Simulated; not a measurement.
Calculation: frozen-core CCSD(T)/cc-pVTZ // PBE0-D4/def2-TZVP.

Input:
```yaml
crystal:
  periodic: [false, false, false]
  atoms:
    - { symbol: C, position_ang: [-1.706043, -0.085842, 0.156436] }
    - { symbol: C, position_ang: [-0.246416, -0.325205, 0.344651] }
    - { symbol: C, position_ang: [0.705386, 0.355049, -0.292018] }
    - { symbol: N, position_ang: [2.075163, 0.253864, -0.086303] }
    - { symbol: H, position_ang: [-2.22652, -0.989138, -0.179337] }
    - { symbol: H, position_ang: [-1.883573, 0.695073, -0.587064] }
    - { symbol: H, position_ang: [-2.191422, 0.228681, 1.086842] }
    - { symbol: H, position_ang: [0.045296, -1.092047, 1.060806] }
    - { symbol: H, position_ang: [0.427503, 1.125182, -1.008114] }
    - { symbol: H, position_ang: [2.637331, 0.406929, -0.907979] }
    - { symbol: H, position_ang: [2.365477, -0.574383, 0.410852] }
basis:
  gaussian: { orbitals: cc-pVTZ }
correlation:
  method: ccsd_t
```

Output:

```
Functional definition: HF
1232 factors; integrals over basis functions are off by at most 9.2e-4 eV
mean field evaluation 1: about -4681.6566 eV, gradient 3.6e1 eV
mean field evaluation 2: about -4681.6595 eV, gradient 3.6e1 eV
mean field evaluation 4: about -4684.9053 eV, gradient 3.3e0 eV
mean field evaluation 8: about -4684.9458 eV, gradient 2.1e-1 eV
mean field evaluation 16: about -4684.9437 eV, gradient 5.4e-1 eV
mean field -4684.94600257 eV, -172.1685900239 hartree, gradient 5.0e-6 eV, S^2 0.000000; 0 other end points of the search recorded, 0 dependent functions left out
4 core orbitals not correlated
reference -4684.94600257 eV, -172.1685900239 hartree; 12, 12 occupied and 202, 202 virtual orbitals, 1232 factors
second order -19.59105084 eV of doubles, -0.00000000 eV of singles
cycle   1  -19.99763231 eV  change   -4.1e-1 eV  update   8.8e-2
cycle   2  -20.46358226 eV  change   -4.7e-1 eV  update   2.6e-2
cycle   3  -20.55956224 eV  change   -9.6e-2 eV  update   1.3e-2
cycle   4  -20.55425113 eV  change    5.3e-3 eV  update   3.3e-3
cycle   5  -20.55441841 eV  change   -1.7e-4 eV  update   1.4e-3
cycle   6  -20.55464278 eV  change   -2.2e-4 eV  update   3.6e-4
cycle   7  -20.55446033 eV  change    1.8e-4 eV  update   1.4e-4
cycle   8  -20.55443127 eV  change    2.9e-5 eV  update   5.0e-5
cycle   9  -20.55443407 eV  change   -2.8e-6 eV  update   2.0e-5
perturbative correction -0.86244966 eV, -0.0316944403 hartree
Total energy: -4706.36288629 eV, -172.9556459839 hartree
```

Cost: about 4 core-minutes (a rough figure).
